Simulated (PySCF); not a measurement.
**Dipole moment and polarisability of Cu(NCMe)Cl**

Cu(NCMe)Cl, C₂H₃ClCuN (singlet state).
Structure used (PBE0-D3(BJ)/def2-SVP), in Å, numbered top down from 1:
```xyz
8
C2H3ClCuN angstrom
Cu     0.023   -0.004   -2.720
N      0.027   -0.011   -0.873
C      0.022   -0.014    0.282
C      0.016   -0.017    1.729
H      0.269    0.985    2.107
H      0.753   -0.739    2.107
H     -0.981   -0.297    2.099
Cl     0.010    0.012   -4.815
```

Level: B3LYP/def2-SVPD (PySCF), static field, nuclei fixed, core orbitals frozen in the response. The polarisability tensor in these axes (au):

```
x    52.07   0.00   0.03
y     0.00  52.07  -0.28
z     0.03  -0.28 116.48
```

Task: Give the principal values, the mean and the anisotropy Δα = √{½[(α1 − α2)² + (α2 − α3)² + (α1 − α3)²]}.

Result: Principal values 52.07, 52.07 and 116.48 au; mean 73.54 au = 10.90 Å³ = 12.13 × 10⁻⁴⁰ C²·m²/J; Δα = 64.41 au (88 % of the mean).

Task: What is the dipole moment, and where does it point?

Result: (0.01, -0.06, 11.29) D, 11.29 D in size, pointing from the negative to the positive side. Measured along this direction, the outermost atoms are Cl8 at the negative end and H6, H5 and H7 at the positive end.

Task: Find the Langevin capture rate constant for NH4+ (18.034 u) meeting this molecule (138.925 u), k = 2.342 × 10⁻⁹ cm³/s × √(α in Å³ / reduced mass in u).

Result: The reduced mass is 15.96 u, so k = 1.94 × 10⁻⁹ cm³/s. The formula leaves out the permanent dipole, which adds to the capture rate.

Task: Refractivity n − 1 of an ideal gas of it at 400 K and 1 atm, from the electronic α?

Result: N = p/kT = 1.8347 × 10¹⁹ cm⁻³, so n − 1 = 2π × N × 10.90 × 10⁻²⁴ cm³ = 1256 × 10⁻⁶ at long wavelengths, for an ideal gas.

Task: Traceless (Buckingham) quadrupole moment about the centre of nuclear charge: eigenvalues?

Result: -4.92, -4.92, 9.84 D·Å. The values depend on the origin, since the dipole doesn't vanish. The electronic extent ⟨r²⟩ about the same centre is 1250 bohr², a root-mean-square distance of 2.27 Å for the 68 electrons.

Geometry: PBE0-D3(BJ)/def2-SVP; no solvent, vibrations or thermal averaging.

The run behind these numbers computed excited states as well. On one thread of an Arm Neoverse V1, no GPU, shared host with 32 logical CPUs at a one-minute load of 20, this took 25 s wall (with the writing of density and orbital grids) and 0.66 GiB of memory at its peak.
